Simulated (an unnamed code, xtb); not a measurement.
GFN2-xTB against PBE0-D3(BJ) for Pb2Cl2, multiplicity 1. Each level is taken at its own relaxed geometries (xtb for GFN2-xTB; the unnamed code for the rest; where no basis is named, def2-TZVP with def2 ECPs; DFT functionals carry a dispersion term only where D3 is named).

The structure compared is the lowest at PBE0-D3(BJ) among those that both levels reach and that pass the checks made (modes over 15 cm⁻¹, clear bonding, no singlet with degenerate open orbitals and, where defined, T1 under 0.022 for singlets or 0.03 for open shells and <S²> within 0.1 of the pure value). Its geometry at PBE0-D3(BJ):

```xyz
4

Pb    -1.1458     0.1276    -1.1753
Pb     0.1276    -1.1458     1.1753
Cl     1.4881    -0.4698    -1.0607
Cl    -0.4698     1.4881     1.0607
```
Charge 0, spin multiplicity 1.

| quantity | GFN2-xTB | PBE0-D3(BJ) | GFN2-xTB − PBE0-D3(BJ) |
|---|---|---|---|
| planar, 4 bonds (2 Cl with 2 neighbours, 2 Pb with 2 neighbours) (D2h) above three-dimensional, 5 bonds (2 Cl with 2 neighbours, 2 Pb with 3 neighbours) (C2v) (kcal/mol) | 29.8 | 36.7 | -6.9 |
| mean Cl–Pb bond (Å) | 2.670 | 2.703 | -0.033 |
| mean Pb–Pb bond (Å) | 2.976 | 2.961 | +0.015 |
| highest mode (cm⁻¹) | 260 | 260 | 0 |
| harmonic zero-point energy (kcal/mol) | 1.52 | 1.44 | +0.07 |

From some starts the two end differently, for example:
- trans-bent: GFN2-xTB gives network as at the start; a trans-bent chain Cl–Pb–Pb–Cl (C2h minimum); PBE0-D3(BJ) gives three-dimensional, 5 bonds (2 Cl with 2 neighbours, 2 Pb with 3 neighbours) (C2v minimum, after following an imaginary mode, 0.0 kcal/mol above the structure compared).

Energy differences are electronic, without zero-point terms. The ab initio and DFT runs are restricted. Only some starts were tried; other isomers or loose complexes may lie lower. These singlets are restricted; the higher structures may have open shells. Modes are matched by rank, not by symmetry. 

PBE0-D3(BJ) is itself an approximate functional, so these are differences between two approximations. Differences are taken before rounding.
Spin–orbit coupling is left out, which matters for heavy atoms.
PBE0-D3(BJ): The multiplicity was held at 1; other spin states were not compared, and one may lie lower.
Bonds are judged by distance (1.2 times the sum of covalent radii, 1.32 for bridging hydrogen, 1.5 where pieces are held stiffly; atoms across a flat four-ring of two O, N, S or halogen bridges, and doubly bridged s-block atoms, are not joined).
